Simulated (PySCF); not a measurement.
# Substituent chemical shifts

Parent skeleton `[CH3:1][C:2]1([F:3])[CH:4]=[CH:5][CH:6]=[CH:7]1`; one hydrogen on atom 4 is replaced by X. Hydrogens on one atom are averaged.

[PySCF: shielding tensors at PBE0/pcSseg-1 (GIAO); GFN2-xTB structure; fast rotation and ring inversion assumed for equivalent nuclei; isolated molecule; one computed conformer; relativity neglected]

Chemical shifts δ = σref − σ; ¹³C (σ = 186.93 ppm), ¹H (σ = 31.72 ppm) against TMS; ¹⁹F (σ = 170.95 ppm) vs CFCl3, all at this level.

Parent (X = H): C1 23.7, C2 105.9, F3 -227.6, C4 150.3, C5 138.3, C6 138.3, C7 150.3, H(C1) 1.58, H(C5) 6.31 ppm. Effects are Δδ = δ(X) − δ(H), positive for deshielding.

Problem. Give Δδ (ppm) for X = CHF2, cPr, CH3, iPr, propynyl, CH2SiH3, allyl, CH2OCH3.

Solution. 
```csv
X,SMILES,C1,C2,F3,C4,C5,C6,C7,H(C1),H(C5)
CHF2,C[C@@]1(F)C=CC=C1C(F)F,-0.3,-0.6,+0.4,+4.3,+0.8,-0.7,+2.9,+0.07,+0.43
cPr,C[C@@]1(F)C=CC=C1C1CC1,+0.9,+0.1,+2.5,+20.3,-15.9,+0.7,-5.0,-0.03,-0.88
CH3,CC1=CC=C[C@]1(C)F,+0.0,-1.0,+3.7,+10.0,-6.3,+1.1,-2.8,-0.15,-0.36
iPr,CC(C)C1=CC=C[C@]1(C)F,+0.4,+1.1,+1.2,+21.2,-9.8,+0.5,-3.2,-0.08,-0.38
propynyl,CC#CC1=CC=C[C@]1(C)F,+0.4,+0.0,+10.9,-6.3,+4.3,+0.9,-1.9,-0.05,+0.13
CH2SiH3,C[C@@]1(F)C=CC=C1C[SiH3],-0.2,+0.3,+12.7,+12.9,-9.0,+2.1,-4.7,-0.07,-0.48
allyl,C=CCC1=CC=C[C@@]1(C)F,+0.2,-0.8,+3.5,+12.8,-6.8,+1.1,-2.2,-0.12,-0.39
CH2OCH3,COCC1=CC=C[C@]1(C)F,+0.0,-1.0,+4.5,+9.6,-7.5,+1.0,-2.0,-0.17,-0.16
```

Problem. Which position responds most, and to which substituents?

Solution. C4: from -6.3 ppm with propynyl to +21.2 ppm with iPr.

Unscaled 19F shifts against computed CFCl3 carry errors that often reach 10 to 50 ppm.

Time and hardware: 9 timed runs behind this (PBE0/pcSseg-1 NMR shielding; inputs of 14 to 23 atoms) took 19 to 51 s of wall time each (median 35 s), on one thread of Arm Neoverse V1 or Arm Neoverse V2. The hosts were shared, so the times are rough.
